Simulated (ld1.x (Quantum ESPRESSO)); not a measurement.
# Cutoff test, Hf, TM

| Quantity | Value |
| --- | --- |
| Element | Hf |
| Generator | ld1.x (Quantum ESPRESSO) 7.5 |
| Type | norm-conserving Troullier–Martins (Kleinman–Bylander form) |
| Functional | PBEsol |
| Relativity | scalar-relativistic |
| Frozen core | [Xe] 4f14 |
| Valence charge | 4 |
| Reference configuration | 5d2 6s1 6p1 |
| Partial waves | 6s (bound): rc 2.95 bohr; 5d (bound): rc 1.70 bohr; 6p (bound): rc 2.85 bohr |
| Local potential | the p channel |
| Core correction | a·sin(br)/r model core, default radius (core density twice the valence density) |

The pseudo-atom Hamiltonian at the reference potential is diagonalised in spherical Bessel functions j_l(qr) that vanish at 20 bohr, with q² up to the cutoff. All-electron valence levels (Ry): 6s -0.4430, 5d -0.2873, 6p -0.1516.

Problem. How do the lowest levels (Ry) of each channel move with the cutoff, and are there ghosts?

Solution.

| cutoff (Ry) | s #1 | s #2 | d #1 | d #2 | p #1 | f #1 | Σ f·Δε (mRy) |
| --- | --- | --- | --- | --- | --- | --- | --- |
| 8 | -1.4400 | -0.4404 | -0.0745 | 0.0479 | -0.1478 | 0.0867 | 431.9 |
| 10 | -1.4658 | -0.4415 | -0.1409 | 0.0406 | -0.1497 | 0.0867 | 296.3 |
| 12 | -1.4665 | -0.4424 | -0.2018 | 0.0371 | -0.1510 | 0.0867 | 172.2 |
| 15 | -1.4710 | -0.4428 | -0.2435 | 0.0355 | -0.1514 | 0.0867 | 88.0 |
| 18 | -1.4772 | -0.4429 | -0.2745 | 0.0344 | -0.1514 | 0.0867 | 25.8 |
| 21 | -1.4776 | -0.4429 | -0.2826 | 0.0341 | -0.1515 | 0.0867 | 9.6 |
| 25 | -1.4779 | -0.4430 | -0.2858 | 0.0340 | -0.1516 | 0.0867 | 3.0 |
| 30 | -1.4788 | -0.4430 | -0.2870 | 0.0340 | -0.1516 | 0.0867 | 0.5 |
| 35 | -1.4789 | -0.4430 | -0.2871 | 0.0340 | -0.1516 | 0.0867 | 0.3 |
| 40 | -1.4792 | -0.4430 | -0.2871 | 0.0340 | -0.1516 | 0.0867 | 0.3 |
| 400 | -1.4797 | -0.4430 | -0.2873 | 0.0340 | -0.1516 | 0.0867 | 0.0 |

Result: ghost state, extra bound levels that the all-electron valence spectrum of the same l lacks: s at -20.1 eV (a true bound ghost makes a file unfit for plane-wave use); 10 mRy is reached at 21 Ry and 1 mRy at 30 Ry.

Run time: the run behind this took 1.8 s of wall time on one thread (processor not recorded).
